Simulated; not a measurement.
Basis sets compared for HfCp2Br2 (C10H10Br2Hf). Total charge 0; singlet. Geometry PBE-D4/def2-SVP. The program on 4 threads of Arm Neoverse V1 on a shared host; times are rough, and most runs start from earlier orbitals.

```xyz
23

Hf    0.173    0.487    0.457
C    -0.078    0.003   -2.008
C     1.134    0.737   -1.871
C     0.799    2.066   -1.459
C    -0.611    2.145   -1.331
C    -1.159    0.863   -1.644
H    -0.166   -1.038   -2.341
H     2.147    0.357   -2.053
H     1.512    2.871   -1.248
H    -1.179    3.024   -1.006
H    -2.225    0.600   -1.638
C    -0.973   -1.751    0.426
C    -1.245   -1.214    1.715
C    -0.011   -1.127    2.428
C     1.020   -1.639    1.589
C     0.436   -2.008    0.344
H    -1.715   -1.953   -0.356
H    -2.225   -0.894    2.086
H     0.122   -0.717    3.436
H     2.083   -1.701    1.844
H     0.968   -2.445   -0.509
Br    2.497    1.257    1.278
Br   -1.305    2.076    1.859
```

In the def2 sets Hf takes a core potential; there is no spin–orbit coupling.

Binding counts from free atoms (Hf triplet, C triplet, H doublet, Br doublet) in the same basis, without a counterpoise term.

```json
{"level": "PBE-D4/def2-SVP", "functions": "286", "energy (Eh)": "-5581.4957", "HOMO (eV)": "-5.79", "LUMO (eV)": "-2.56", "binding per atom (eV)": "5.11", "wall time": "11 s"}
{"level": "PBE0-D4/def2-SVP", "functions": "286", "energy (Eh)": "-5581.6905", "HOMO (eV)": "-6.87", "LUMO (eV)": "-1.81", "binding per atom (eV)": "5.02", "wall time": "18 s"}
```

(1) Estimate the rows for PBE-D4/def2-TZVP (with forces), PBE0-D4/def2-TZVP.

Answers

(1) 
```tsv
level	functions	energy (Eh)	HOMO (eV)	LUMO (eV)	binding per atom (eV)	wall time
PBE-D4/def2-TZVP (with forces)	506	-5582.5367	-5.81	-2.58	5.05	25 s
PBE0-D4/def2-TZVP	506	-5582.7298	-6.83	-1.77	4.97	55 s
```
